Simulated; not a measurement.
Values are calculated unless marked as measured or tabulated.
Cm+, 95 electrons, occupied as [Rn] 5f7 7s1 7p1 (not the ground configuration). Code: a radial shooting solver on a logarithmic mesh with Libxc functionals. Model: scalar-relativistic Kohn-Sham, PBE, spin-polarised, spherical densities, point nucleus; open shells are filled with parallel spins first (spin-orbit coupling, left out, can overturn this in heavy ions).

Unscreened Slater integrals over Kohn-Sham orbitals (hartree). They are taken over the spin-up orbitals.

F0(7p,7p): 0.20104
F2(7p,7p): 0.11162
F0(7p,7s): 0.22435
G1(7p,7s): 0.12648
F0(7p,5f): 0.25783
F2(7p,5f): 0.043731
G2(7p,5f): 0.011264
G4(7p,5f): 0.010110
F0(7p,6p): 0.25158
F2(7p,6p): 0.060651
G0(7p,6p): 0.010497
G2(7p,6p): 0.014555
F0(7s,7s): 0.26510
F0(7s,5f): 0.33328
G3(7s,5f): 0.020107
F0(7s,6p): 0.32224
G1(7s,6p): 0.033476
F0(5f,5f): 0.75897
F2(5f,5f): 0.37579
F4(5f,5f): 0.24468
F6(5f,5f): 0.17935
F0(5f,6p): 0.61075
F2(5f,6p): 0.27261
G2(5f,6p): 0.18159
G4(5f,6p): 0.13383
F0(6p,6p): 0.54348
F2(6p,6p): 0.29711

Derived for the open shells (J is the average intra-shell exchange parameter used in DFT+U). 5f: F4/F2 = 0.651, F6/F2 = 0.477, J = (286 F2 + 195 F4 + 250 F6)/6435 = 0.03108 hartree. 7p: J = F2/5 = 0.02232 hartree.

Timing: the run behind this took 0.53 s (wall time) on one thread of Arm Neoverse N1. The host was shared with other jobs, which can slow a run.
